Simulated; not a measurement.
Values are calculated unless marked as measured or tabulated.
Rf3+, 101 electrons, occupied as [Hg] 5f14 6p5.5 7s1.5 (fractional occupations, a model configuration). Level of theory: scalar-relativistic Kohn-Sham, PW91, spin-polarised, spherical densities, finite nucleus; open shells are filled with parallel spins first (spin-orbit coupling, left out, can overturn this in heavy ions); Fermi nuclear charge, rms radius 5.95 fm (estimated from 0.836 A^(1/3) + 0.57 fm) (a radial shooting solver on a logarithmic mesh with Libxc functionals).

Unscreened Slater integrals over Kohn-Sham orbitals (hartree). They are taken over the spin-up orbitals.

integral,value
"F0(7s,7s)",0.33843
"F0(7s,5f)",0.42637
"G3(7s,5f)",0.024390
"F0(7s,6p)",0.40514
"G1(7s,6p)",0.050216
"F0(5f,5f)",0.97651
"F2(5f,5f)",0.48815
"F4(5f,5f)",0.32065
"F6(5f,5f)",0.23627
"F0(5f,6p)",0.72927
"F2(5f,6p)",0.30706
"G2(5f,6p)",0.17915
"G4(5f,6p)",0.13570
"F0(6p,6p)",0.63160
"F2(6p,6p)",0.34669

Derived for the open shells (J is the average intra-shell exchange parameter used in DFT+U). 6p: J = F2/5 = 0.06934 hartree.

The calculation behind this took 0.36 s (wall time) on one thread (processor not recorded).
